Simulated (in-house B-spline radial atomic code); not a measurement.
Whole-atom quantities along the 15-electron series, configuration [Ne] 3s2 3p3. Breit and QED terms are first order and not part of the total energy; the density at the nucleus is averaged over the nuclear charge. Computed with a B-spline radial code for spherical atoms: Dirac-Hartree-Fock, average of the configuration, finite nuclei.

For ions that NIST doesn't list, the configuration is carried over from the isoelectronic series.

```tsv
ion	Z	E/Z² (Eh)	Σ<r²> (bohr²)	n(0)/Z³ (bohr⁻³)	Lamb diamagnetic shielding (ppm)	repulsion over attraction	Breit energy (eV)	vacuum polarisation (eV)	Dirac less non-relativistic energy (Eh)
Cf83+	98	-2.4502	0.11684	9.3575	10301.6	0.026948	989.91	-315.04	-2988.98
Es84+	99	-2.4607	0.11363	9.8618	10500.8	0.026573	1026.59	-335.59	-3139.85
Fm85+	100	-2.4715	0.11053	10.366	10704.9	0.026203	1064.43	-357.4	-3297.25
Md86+	101	?	?	?	?	?	?	?	?
No87+	102	-2.4936	0.10462	11.549	11131.1	0.025474	1143.91	-405.87	-3634.12
Lr88+	103	-2.505	0.1018	12.139	11352.6	0.025117	1185.55	-432.37	-3813.5
Rf89+	104	-2.5168	0.099065	12.833	11581.4	0.024762	1228.63	-461	-4001.45
Db90+	105	-2.5288	0.096411	13.575	11817.2	0.024409	1273.14	-491.64	-4197.89
Sg91+	106	-2.5411	0.093836	14.37	12060.4	0.02406	1319.16	-524.46	-4403.22
Bh92+	107	-2.5537	0.091335	15.221	12311.4	0.023714	1366.75	-559.64	-4617.85
Hs93+	108	-2.5667	0.088907	16.164	12571.1	0.02337	1416.02	-597.52	-4842.5
Mt94+	109	-2.5799	0.086551	17.033	12837.5	0.023031	1466.83	-637.37	-5076.1
Ds95+	110	-2.5935	0.084261	18.009	13113.6	0.022694	1519.47	-680.36	-5320.72
Rg96+	111	-2.6076	0.082033	19.144	13400.9	0.022358	1574.09	-727.05	-5577.35
Cn97+	112	?	?	?	?	?	?	?	?
Fl99+	114	-2.652	0.075714	22.912	14325.5	0.021363	1749.99	-888.15	-6418.91
Mc100+	115	-2.6677	0.07372	24.425	14658.9	0.021034	1813.15	-950.68	-6726.54
Lv101+	116	-2.6838	0.07178	25.976	15004.3	0.020708	1878.61	-1017.48	-7047.8
Ts102+	117	?	?	?	?	?	?	?	?
Og103+	118	-2.7177	0.06805	29.565	15740.9	0.020058	2017.52	-1168.07	-7737.79
```

(1) Fill in the row of Md86+.

(2) Fill in the row of Cn97+.

(3) Fill in the row of Ts102+.

(4) With what power of Z does the column «vacuum polarisation (eV)» change over this range?

Results:

(1) E/Z² (Eh): -2.4824; Σ<r²> (bohr²): 0.10753; n(0)/Z³ (bohr⁻³): 10.938; Lamb diamagnetic shielding (ppm): 10915.1; repulsion over attraction: 0.025837; Breit energy (eV): 1103.53; vacuum polarisation (eV): -380.83; Dirac less non-relativistic energy (Eh): -3461.98.

(2) E/Z² (Eh): -2.6219; Σ<r²> (bohr²): 0.079868; n(0)/Z³ (bohr⁻³): 20.306; Lamb diamagnetic shielding (ppm): 13697.7; repulsion over attraction: 0.022024; Breit energy (eV): 1630.62; vacuum polarisation (eV): -776.87; Dirac less non-relativistic energy (Eh): -5845.25.

(3) E/Z² (Eh): -2.7005; Σ<r²> (bohr²): 0.069891; n(0)/Z³ (bohr⁻³): 27.702; Lamb diamagnetic shielding (ppm): 15364.9; repulsion over attraction: 0.020383; Breit energy (eV): 1946.71; vacuum polarisation (eV): -1089.91; Dirac less non-relativistic energy (Eh): -7384.78.

(4) A fit of the logarithm of its size against log Z from Z = 98 to 118 has slope 7.05.

Run times: 40 timed runs behind this took 0.02 to 0.74 s of wall time each (median 0.12 s), on one thread (processor not recorded).
